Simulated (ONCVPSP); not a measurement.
# Transferability test, ONCV potential for Fm

* Element: fermium
* Generator: ONCVPSP 4.0.1
* Type: optimised norm-conserving Vanderbilt (ONCV)
* Functional: PBEsol
* Relativity: scalar-relativistic
* Frozen core: [Xe] 4f14 5d10
* Valence charge: 22
* Reference configuration: 5f12 6s2 6p6 7s1.75 7p0.25
* Partial waves: 6s+7s: rc 2.40 bohr, ncon 5, nbas 8, qcut 4 1/bohr, 3 projectors, debl 1.5 Ha; 6p+7p: rc 2.50 bohr, ncon 4, nbas 8, qcut 5 1/bohr, 2 projectors; d scattering state at 0.09 Ha: rc 2.15 bohr, ncon 4, nbas 8, qcut 5.2 1/bohr, 3 projectors, debl 1.1 Ha; 5f: rc 1.10 bohr, ncon 4, nbas 8, qcut 18.7 1/bohr, 2 projectors, debl 2.3 Ha
* Local potential: polynomial inside 0.90 bohr (lpopt 5, dvloc0 0 Ha)
* Core correction: Teter function, fcfact 4.25, rcfact 1.5

In the d channel the program set the typed energies aside and used 0.050, 1.150, 2.250 Ha.

Energies are relative to the spin-unpolarised reference configuration 5f12 6s2 6p6 7s1.75 7p0.25; without spin polarisation the order of configurations can differ from experiment. Not all tests gave a result: 1 of 4 tests not solved or not reliable.

```json
{"valence configuration": "5f12 6s2 6p6 7s2 7p0", "charge": "0", "ΔE all-electron (eV)": "-0.828", "error AE − PS (meV)": "+0.7"}
{"valence configuration": "5f12 6s2 6p6 7s1 7p0", "charge": "+1", "ΔE all-electron (eV)": "5.928", "error AE − PS (meV)": "-4.5"}
{"valence configuration": "5f12 6s2 6p6 7s0 7p1", "charge": "+1", "ΔE all-electron (eV)": "10.450", "error AE − PS (meV)": "-9.4"}
```

Levels in the configuration 5f12 6s2 6p6 7s2 7p0:

```csv
level,all-electron (eV),pseudo (eV)
5f,-4.996,-5.011
6s,-60.159,-60.160
6p,-24.963,-24.966
7s,-4.076,-4.076
```

Note: ghosts flagged at negative energy: s at -289.2 eV, p at -198.8 eV; GHOST(+) flagged for d at 60.6 eV. A true bound ghost makes a file unfit for plane-wave use.

Cost: the ONCVPSP run behind this took 6.4 s of wall time on one thread (processor not recorded).
